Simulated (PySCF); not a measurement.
# Radial density of Rn²⁺ (radon, charge +2)

TPSS, [Xe] 4f14 5d10 6s2 6p4, high-spin 3P determinant. All numbers are calculated (PySCF 2.14, scalar relativity through the core potential, in aug-cc-pVDZ-PP with ECP60MDF (5s4p3d, 32 functions)). This is the valence pseudo-density: the core potential removes the inner electrons and smooths the orbitals near the nucleus.

```tsv
r (bohr)	4πr²ρ (e/bohr)	4πr²(ρα − ρβ)
0.00486	1.323e-05	0.0000
0.00817	3.653e-05	0.0000
0.0137	9.647e-05	0.0000
0.0231	0.0002260	0.0000
0.0389	0.0003974	0.0000
0.0654	0.0005278	0.0000
0.110	0.002132	0.0001
0.185	0.02277	0.0006
0.311	0.4556	0.0103
0.524	9.517	0.1855
0.881	24.65	0.0801
1.48	8.386	0.7387
2.49	2.571	0.9400
4.19	0.1518	0.0654
7.05	1.493e-05	0.0000
```

Energies and moments cover only the electrons outside the core potential. Spin-orbit coupling is strong in this species (close to jj coupling), so the high-spin LS determinant is a model state, not a physical level.

The PySCF run behind this took 1.5 s of wall time on one thread of Arm Neoverse N1. The host was shared, so the time is rough. Work shared with other runs, such as the integrals, isn't counted.
